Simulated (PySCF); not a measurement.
Two-component Hartree-Fock for Lr⁹⁴⁺ (lawrencium, charge +94)

Start: [He] 2s2 2p5; 2p1/2 filled at m_j = -1/2, +1/2; 2p3/2 filled at m_j = -1/2, +1/2, +3/2. Calculated with PySCF 2.14 in an even-tempered Gaussian basis (16 s from 100 bohr⁻², ratio 2.4; 14 p from 130 bohr⁻², ratio 2.4; 5 d from 440 bohr⁻², ratio 2.6; 4 f from 660 bohr⁻², ratio 2.6): generalised Hartree-Fock with the X2C-1e Hamiltonian and a Gaussian nucleus; one run each with spin-orbit coupling (SO) switched off, then screened by Boettger's factors.

```
spinor shell  electrons  ε, spin-free (eV)  ε, screened SO (eV)  weight of nominal j (screened SO)  rms radius, screened SO (bohr)
       1s1/2          2          -165428.3            -165257.5                              1.000                          0.0127
       2s1/2          2           -40786.1             -40737.9                              1.000                          0.0508
       2p1/2          2           -34644.4             -39992.2                              1.000                          0.0419
       2p3/2          3           -34644.4             -32928.2                              1.000                          0.0524
```

| quantity | spin-free | screened SO |
| --- | --- | --- |
| E (hartree) | -22405.26614 | -22615.20124 |
| M_J | 3/2 | 3/2 |
| ⟨J²⟩ | 3.750 | 3.750 |
| ⟨L²⟩ | 2.000 | 2.128 |
| ⟨S²⟩ | 0.750 | 0.879 |

Each row is a mean over spinors that exchange with the open shell spreads, by up to 101.64 eV (2s1/2).

Breit and QED terms are absent; they matter most for the inner s and p1/2 levels.

Densities and radii are taken from the X2C orbitals without a picture-change correction, which distorts them close to the nucleus.

Without spin-orbit coupling the j labels of p, d and f shells carry no meaning; the spin-free column gives the mean over the occupied spinors of each nl shell.
